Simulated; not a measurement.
What each rung costs, and what it gives

Saddle point of CH₇FNSi, doublet (SiNH₅ ([NH2][SiH3]) + CH₂F ([CH2][F]) → SiNH₄ ([NH][SiH3]) + CH₃F ([CH3][F]); bonds formed: H1–C4; bonds broken: H1–N2), PBE0-D4/def2-TZVP structure:

```
11
angstrom
H -0.6846 -0.2130 -0.5192
N -0.2773 -1.0727 0.4084
Si 1.2519 -0.4924 1.0240
C -1.0659 0.7345 -1.2713
F -0.3954 1.8615 -0.9274
H -1.0401 -0.9971 1.0804
H 2.1815 -0.3687 -0.1257
H 1.2065 0.8101 1.7474
H 1.7568 -1.5263 1.9701
H -0.7950 0.4102 -2.2777
H -2.1383 0.8541 -1.1092
```

Barriers are electronic and count from the start structure reached by relaxing down the imaginary mode. Spin–orbit coupling is left out.

Basis: as named in each row; cores frozen in the correlated methods; orbitals are unrestricted. B3LYP uses VWN-RPA correlation. Extrapolation: Hartree–Fock as exp(−7.88 √X), correlation as X^−2.97.

Times are rough, for one single point on 8 threads of a shared host (Arm Neoverse V2).

The estimate by CCSD(T) at an estimated basis limit (MP2 extrapolated from triple and quadruple zeta, plus CCSD(T) − MP2 in triple zeta) is 0.962 eV.

| method | basis | time (s) | barrier (eV) | method less estimate |
| --- | --- | --- | --- | --- |
| HF | STO-3G | under 1 | 0.783 | -0.179 |
| PBE-D4 | STO-3G | under 1 | -0.272 | -1.234 |
| SPW92 | def2-SVP | under 1 | 0.314 | -0.648 |
| B3LYP-D4 | 6-31G | under 1 | 0.767 | -0.196 |
| PBE-D4 | def2-SVP | under 1 | 0.484 | -0.478 |
| PBE0-D4 | def2-SVP | under 1 | 0.735 | -0.227 |
| SPW92 | def2-TZVPP | 1 | 0.357 | -0.605 |
| PBE-D4 | def2-TZVPP | 2 | 0.534 | -0.428 |
| BLYP-D4 | def2-TZVPP | 2 | 0.578 | -0.384 |
| PBE0-D4 | def2-TZVPP | 2 | 0.768 | -0.194 |
| B3LYP-D4 | def2-TZVPP | 2 | 0.760 | -0.202 |
| BHLYP-D4 | def2-TZVPP | 3 | 0.995 | 0.032 |
| CAM-B3LYP-D4 | def2-TZVPP | 3 | 0.891 | -0.071 |
| r2SCAN-D4 | def2-TZVPP | 4 | 0.697 | -0.266 |
| RPA on PBE | def2-TZVPP | 4 | 0.870 | -0.092 |
| wB97M-V | def2-SVP | 4 | 0.891 | -0.071 |
| B2PLYP | def2-TZVPP | 4 | 0.893 | -0.069 |
| PBE-QIDH | def2-TZVPP | 4 | 0.969 | 0.007 |
| r2SCAN0-D4 | def2-TZVPP | 4 | 0.872 | -0.090 |
| B97M-V | def2-TZVPP | 6 | 0.744 | -0.219 |
| wB97X-V | def2-TZVPP | 6 | 0.885 | -0.077 |
| CCSD(T) | def2-SVP | 7 | 0.971 | 0.008 |
| wB97M-V | def2-TZVPP | 7 | 0.930 | -0.033 |
| MP2 | def2-QZVPP | 17 | 1.123 | 0.160 |
| CCSD(T) | def2-TZVPP | 230 | 0.943 | -0.019 |

All methods are single points on the PBE0-D4 structures; a negative value means that the method puts the saddle structure below the start.

No T1 diagnostic of these runs exceeds 0.018. ⟨S²⟩ of the unrestricted Hartree–Fock references: 0.76 to 0.79 (a pure state has 0.75).

Radical steps of this kind take place in plasma deposition and etching.

Labels in which every atom is bracketed show which atoms are joined, not bond orders.
